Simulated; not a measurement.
Task: Valence configurations of neutral darmstadtium (all share [Rn]). Calculated with a radial shooting solver on a logarithmic mesh with Libxc functionals: Dirac Kohn-Sham, LDA (Slater exchange, Perdew-Wang correlation), spin-unpolarised, spherical densities, finite nucleus; open shells fill j = l - 1/2 first; Fermi nuclear charge, rms radius 6.05 fm (estimated from 0.836 A^(1/3) + 0.57 fm). Order these by energy: 5f14 6d9 7s1; 5f13.5 6d9 7s1 7p0.5; 5f14 6d9.5 7s0.5; 5f14 6d7 7s2 7p1; 5f14 6d8 7s1 7p1; 5f13 6d10 7s1; 5f14 6d7 7s1 7p2; 5f14 6d10; 5f14 6d8 7s2; 5f13 6d9 7s2.

Result: From the lowest, in eV above it: 5f14 6d8 7s2 0.000; 5f14 6d9 7s1 3.040; 5f14 6d7 7s2 7p1 3.544; 5f14 6d9.5 7s0.5 4.677; 5f14 6d8 7s1 7p1 6.022; 5f14 6d10 6.386; 5f14 6d7 7s1 7p2 9.960; 5f13.5 6d9 7s1 7p0.5 28.995; 5f13 6d9 7s2 50.691; 5f13 6d10 7s1 53.135. A standard periodic table (an extrapolation for this element) lists [Rn] 5f14 6d9 7s1 as the ground configuration; this level of theory puts 5f14 6d8 7s2 lower, by 3.040 eV. The energies are those of spherical spin-averaged densities, not of single terms.

Timing: 10 timed runs behind this needed 0.22 to 0.24 s of wall time each (median 0.23 s), on one thread (processor not recorded).
